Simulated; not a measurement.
Results of a calculation; reference values are marked as such.
At XLVI, 40 electrons, occupied as [Kr] 4d4.

Code: a radial shooting solver on a logarithmic mesh with Libxc functionals. Model: non-relativistic Kohn-Sham, LDA (Slater exchange, Perdew-Wang correlation), spin-unpolarised, spherical densities, point nucleus; relativity is left out, which matters for an element this heavy.

Energy parts (hartree):
part                       energy
total                 -19902.1454
kinetic                19898.3162
electron-nucleus      -43842.4415
Hartree                 4327.9950
exchange-correlation    -286.0151

Orbitals (lengths in bohr, moments of r in powers of bohr):
orbital  occ.  eigenvalue (hartree)       <r^4>
1s          2             -3206.522   4.521e-07
2s          2             -610.9507  0.00007150
2p          6             -592.2541  0.00004452
3s          2             -205.3819    0.002222
3p          6             -196.6381    0.001931
3d         10             -180.4932    0.001238
4s          2             -95.97286     0.03098
4p          6             -92.03772     0.03043
4d          4             -85.01144     0.02791
5s          0             -55.43069      0.2417
5p          0             -53.50458      0.2483

The highest occupied level is 4d at -2313.3 eV. Summed over all electrons, <r^2> = 2.343 bohr^2, which gives a Langevin (diamagnetic) susceptibility term of -1.86 x 10^-6 cm^3/mol. For comparison, the ionisation energy in NIST's Atomic Spectra Database is 2373 eV (theoretical). In exact Kohn-Sham theory the highest level is minus the ionisation energy, but local and semilocal functionals leave it too shallow, through self-interaction and a potential that decays too fast; potentials with the right tail come closer. The density falls to 0.001 e/bohr^3 at r = 0.96 bohr. The electron density at the nucleus is 4.418e+05 e/bohr^3. Virial ratio -V/T = 2.00019.

Beside tabulated values, note that spin-unpolarised runs miss the spin-polarisation part of the exchange energy of open shells.

The run behind this took 0.1 s of wall time on one thread (processor not recorded).
